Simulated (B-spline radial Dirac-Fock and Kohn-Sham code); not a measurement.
Scattering functions of U¹⁷⁺

System: uranium as U¹⁷⁺, [Xe] 4f14 5d7.

Input of the calculation (task.json; shells as n, l, electrons):

```json
{"items": [{
  "Z": 92,
  "q": 17,
  "cfg": [[1, 0, 2], [2, 0, 2], [2, 1, 6], [3, 0, 2], [3, 1, 6], [3, 2, 10], [4, 0, 2], [4, 1, 6], [4, 2, 10], [4, 3, 14], [5, 0, 2], [5, 1, 6], [5, 2, 7]],
  "A": 238,
  "rrms": 5.8571,
  "do": ["scatter"],
  "s": [0.0, 0.08, 0.1, 0.13, 0.16, 0.2, 0.24, 0.3, 0.37, 0.46, 0.58, 0.72, 0.89, 1.1, 1.37, 1.7, 2.11, 2.61, 3.24, 4.03, 5.0, 6.2, 7.69],
  "pz": [0, 0.1, 0.14, 0.2, 0.28, 0.4, 0.56, 0.79, 1.1, 1.6, 2.2, 3.1, 4.4, 6.2, 8.8, 12.0, 18.0, 25.0, 35.0, 49.0, 70.0],
  "hv_scatter": [1000, 5000, 8047.8, 10000, 20000, 30000, 50000, 100000]
}]}
```

Command: `python xray_run.py task.json out`

The computed values come from a radial finite-basis atomic code: relativistic Hartree-Fock (Dirac-Fock) wave functions, averaged over the configuration. f₀ is the Fourier transform of the spherical electron density, S the Waller-Hartree incoherent function, and s = sin θ/λ. The electron scattering factor follows from the Mott-Bethe formula f_e = 0.023934 Å⁻¹·(Z − f₀)/s².

```
s (Å⁻¹)      f₀       S  f_e (Å)
      0  75.000   0.000        –
   0.08  74.316   0.572   66.134
    0.1  73.937   0.884   43.233
   0.13  73.221   1.464   26.595
   0.16  72.340   2.163   18.380
    0.2  70.932   3.246   12.606
   0.24  69.289   4.461    9.437
    0.3  66.478   6.434    6.787
   0.37  62.843   8.826    5.097
   0.46  57.943  11.876    3.852
   0.58  51.603  15.776    2.874
   0.72  45.110  20.078    2.165
   0.89  38.774  24.862    1.608
    1.1  32.750  29.860    1.172
   1.37  26.723  34.957    0.832
    1.7  21.157  40.074    0.587
   2.11  16.740  45.533    0.405
   2.61  13.838  51.093    0.275
   3.24  11.414  56.287    0.184
   4.03   8.713  60.565    0.123
      5   6.369  64.038    0.082
    6.2   4.974  66.953    0.054
   7.69   4.099  69.321    0.036
```

f₀ starts at the number of electrons, 75, and has fallen to half at s ≈ 0.93 Å⁻¹. The sum of ⟨r²⟩ over the electrons is 14.65 bohr². For an ion f_e diverges as s goes to zero, because of the net charge.
